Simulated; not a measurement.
The numbers below are computed, except where a source is named.
Hs3+, 105 electrons, occupied as [Rn] 5f14 6d4 6f1 (not the ground configuration).

Level of theory: non-relativistic Kohn-Sham, PBE, spin-unpolarised, spherical densities, point nucleus; relativity is left out, which matters for an element this heavy (a radial shooting solver on a logarithmic mesh with Libxc functionals).

Energy parts (eV):
| part | energy |
|---|---|
| total | -1021963.23 |
| kinetic | 1021791.45 |
| electron-nucleus | -2420234.00 |
| Hartree | 391862.65 |
| exchange-correlation | -15383.33 |

Orbitals (lengths in bohr, moments of r in powers of bohr; <r^-3> diverges for s and p1/2; r(90%) holds 90 % of the orbital's charge):
\begin{tabular}{lrrrrr}
orbital & occ. & eigenvalue (eV) & r(90%) & <r> & <r^-3> \\ \hline
1s & 2 & -140184.8 & 0.0248 & 0.01399 & - \\
2s & 2 & -25147.66 & 0.0890 & 0.05819 & - \\
2p & 6 & -24461.56 & 0.0788 & 0.04898 & 46410 \\
3s & 2 & -6709.649 & 0.208 & 0.1431 & - \\
3p & 6 & -6361.777 & 0.201 & 0.1352 & 10870 \\
3d & 10 & -5711.466 & 0.179 & 0.1164 & 2013 \\
4s & 2 & -1870.596 & 0.421 & 0.2970 & - \\
4p & 6 & -1700.865 & 0.421 & 0.2941 & 3035 \\
4d & 10 & -1382.010 & 0.419 & 0.2857 & 527.3 \\
4f & 14 & -933.3503 & 0.401 & 0.2646 & 147.6 \\
5s & 2 & -462.2898 & 0.823 & 0.5867 & - \\
5p & 6 & -389.5810 & 0.852 & 0.6025 & 826.9 \\
5d & 10 & -258.2346 & 0.924 & 0.6417 & 126.8 \\
6s & 2 & -96.1905 & 1.77 & 1.257 & - \\
5f & 14 & -93.6181 & 1.15 & 0.7605 & 25.12 \\
6p & 6 & -73.3667 & 1.95 & 1.369 & 148.6 \\
6d & 4 & -38.1795 & 2.55 & 1.739 & 15.05 \\
6f & 1 & -12.5028 & 5.55 & 3.668 & 0.5920 \\
\end{tabular}

The highest occupied level is 6f at -12.503 eV. Summed over all electrons, <r^2> = 65.71 bohr^2, which gives a Langevin (diamagnetic) susceptibility term of -52 x 10^-6 cm^3/mol. Virial ratio -V/T = 2.00017.

Timing: the calculation behind this took 0.21 s of wall time on one thread (processor not recorded).
